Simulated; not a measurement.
Candidate structures and what became of them. C2H6Ge2, drawn as [GeH3][GeH]1[CH]=[CH]1. Multiplicity 1 throughout.

Atoms are numbered as in this geometry, which each start damages in one way:

```xyz
10

Ge     1.7652    -0.1912    -0.1282
Ge    -0.3827     0.8624    -0.0791
C     -1.7471    -0.1393    -0.7339
C     -1.5508    -0.2874     0.7003
H      1.7171    -1.4086    -1.0864
H      2.1347    -0.6707     1.2987
H      2.8266     0.8220    -0.6275
H     -0.5857     2.2155     0.6492
H     -2.3097    -0.4350    -1.6124
H     -1.8676    -0.7678     1.6193
```
Charge 0, spin multiplicity 1.

Level of theory: PBE0/def2-TZVP, restricted.

```tsv
	start	first stationary point	final structure	point group	ΔE (kcal/mol)
A	bond C3-H9 stretched by 0.9 A	minimum	same bonds	Cs	11.6
B	all coordinates scaled by 1.40	minimum	same bonds	Cs	11.6
C	all coordinates scaled by 0.85	minimum	same bonds	Cs	11.6
D	all coordinates scaled by 1.20	minimum	same bonds	Cs	11.6
E	every atom displaced at random, sigma 0.10 A	minimum	same bonds	Cs	11.6
F	H7 moved onto C4	minimum	lost Ge–H, Ge–C; formed Ge–H, C–H (bonds: 1 C–C, 1 C–Ge, 3 C–H, 1 Ge–Ge, 4 Ge–H)	C1	0.0
G	positions of Ge1 and C3 exchanged	minimum	[H][Ge]1=[CH][Ge@H]1[CH3]	C1	14.7
```

ΔE is the electronic energy of the final structure above the lowest one found. Bonds are judged by distance (1.2 times the sum of covalent radii, 1.32 for bridging hydrogen, 1.5 where pieces are held stiffly; atoms across a flat four-ring of two O, N, S or halogen bridges, and doubly bridged s-block atoms, are not joined). These are local relaxations, not a global search.
